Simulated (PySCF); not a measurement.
C3F5, charge +1, singlet, at a GFN2-xTB geometry (a state made from the parent by changing its charge). Base run: DF-PBE/STO-3G in PySCF.

Here is a job for PySCF.
```python
from pyscf import gto, scf, dft

mol = gto.M(
    atom='''
F     2.238536    1.138050   -0.659041
C     1.522294    0.629369    0.201763
C     0.522008    0.068977    0.729416
F     0.173551   -0.344311    1.893734
C    -0.799474   -0.277676   -0.343609
F    -1.784029    0.373745    0.175300
F    -0.529349    0.109709   -1.547454
F    -0.928594   -1.557640   -0.254252
''',
    basis='sto-3g',
    charge=1,
    spin=0,
    verbose=3,
)

mf = dft.RKS(mol)
mf.xc = 'pbe'
mf = mf.density_fit(auxbasis='def2-universal-jkfit')
mf.kernel()
mf.analyze()
```

Each row names what was changed in the base input (with any setting that the change needs).

```tsv
change	basis functions	E (Eh)	HOMO (eV)	HOMO-LUMO gap (eV)	core-seconds (rough)
base	40	-603.89762	-10.59	2.00	9
basis = 6-31G	72	-612.25556	-14.14	1.94	10
basis = LANL2DZ	72	-612.39415	-14.45	1.93	10
basis = 3-21G	72	-609.09185	-13.76	1.97	9
basis = 6-31G**	112	-612.43358	-13.63	2.03	20
basis = def2-SVP	112	-611.98374	-13.95	2.02	20
basis = def2-SV(P)	112	-611.98374	-13.95	2.02	10
basis = cc-pVDZ	112	-612.48009	-13.76	2.04	20
basis = 6-311G**	144	-612.61517	-13.94	2.03	20
basis = def2-SVPD	175	-612.01888	-14.11	2.03	30
basis = 6-311+G(2d,p)	216	-612.64541	-14.02	2.03	30
basis = pcseg-2	240	-612.70739	-14.01	2.06	30
basis = def2-TZVPP	248	-612.71408	-13.95	2.07	40
```

Totals compare only among sets that treat the same electrons; sets with core potentials leave the core out.
